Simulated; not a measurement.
Bk X, 88 electrons, occupied as [Xe] 4f14 5d9 5f3 6s2 6p6 (not the ground configuration).

Method: scalar-relativistic Kohn-Sham, r2SCAN, spin-polarised, spherical densities, finite nucleus; open shells are filled with parallel spins first (spin-orbit coupling, left out, can overturn this in heavy ions); meta-GGA in the generalised Kohn-Sham scheme; Fermi nuclear charge, rms radius 5.82 fm (estimated from 0.836 A^(1/3) + 0.57 fm); computed with a radial shooting solver on a logarithmic mesh with Libxc functionals.

Energy parts (eV):
| part | energy |
|---|---|
| total | -871503.63 |
| kinetic | 1048380.67 |
| electron-nucleus | -2213824.14 |
| Hartree | 307914.70 |
| exchange-correlation | -13974.86 |

Orbitals (lengths in bohr, moments of r in powers of bohr; r(90%) holds 90 % of the orbital's charge):
orbital,occ.,eigenvalue (eV),r(90%),<r^2>,<r>,<1/r>
1s down,1,-132362.1,0.0235,0.0002247,0.01260,135.3
1s up,1,-132362.1,0.0235,0.0002247,0.01260,135.3
2s up,1,-25434.18,0.0828,0.003332,0.05283,31.95
2s down,1,-25433.79,0.0828,0.003332,0.05283,31.95
2p up,3,-20750.61,0.0819,0.003069,0.05000,25.86
2p down,3,-20750.27,0.0819,0.003069,0.05000,25.86
3s up,1,-6667.973,0.201,0.02133,0.1364,11.73
3s down,1,-6667.096,0.201,0.02133,0.1364,11.73
3p up,3,-5379.893,0.212,0.02339,0.1419,10.03
3p down,3,-5378.947,0.212,0.02338,0.1419,10.03
3d up,5,-4347.891,0.200,0.01959,0.1295,9.234
3d down,5,-4346.996,0.200,0.01959,0.1295,9.235
4s up,1,-1878.155,0.419,0.09720,0.2936,5.132
4s down,1,-1877.529,0.419,0.09725,0.2937,5.129
4p up,3,-1456.618,0.459,0.1149,0.3182,4.458
4p down,3,-1456.200,0.459,0.1149,0.3183,4.456
4d up,5,-1061.642,0.486,0.1246,0.3293,4.023
4d down,5,-1061.087,0.486,0.1246,0.3293,4.022
4f up,7,-655.7831,0.493,0.1198,0.3209,3.682
4f down,7,-654.8178,0.493,0.1197,0.3208,3.682
5s up,1,-548.8245,0.842,0.4008,0.5993,2.357
5s down,1,-545.0906,0.840,0.3983,0.5974,2.369
5p up,3,-413.9674,0.950,0.5051,0.6717,2.035
5p down,3,-409.2175,0.948,0.5028,0.6699,2.045
5d up,5,-277.3231,1.10,0.6586,0.7636,1.740
5d down,4,-272.1529,1.10,0.6592,0.7635,1.743
6s up,1,-188.5062,1.67,1.594,1.199,1.123
6s down,1,-185.7745,1.69,1.624,1.210,1.107
6p up,3,-147.0889,1.93,2.109,1.379,0.9557
5f up,3,-146.1595,1.42,1.041,0.9509,1.354
6p down,3,-145.3867,1.94,2.145,1.391,0.9434
5f down,0,-141.5404,1.44,1.066,0.9609,1.343

The highest occupied level is 6p down at -145.39 eV. The electron density at the nucleus is 1.054e+07 e/bohr^3 (large components only). Summed over all electrons, <r^2> = 33.07 bohr^2, which gives a Langevin (diamagnetic) susceptibility term of -26.2 x 10^-6 cm^3/mol.

The calculation behind this took 0.28 s (wall time) on one thread (processor not recorded).
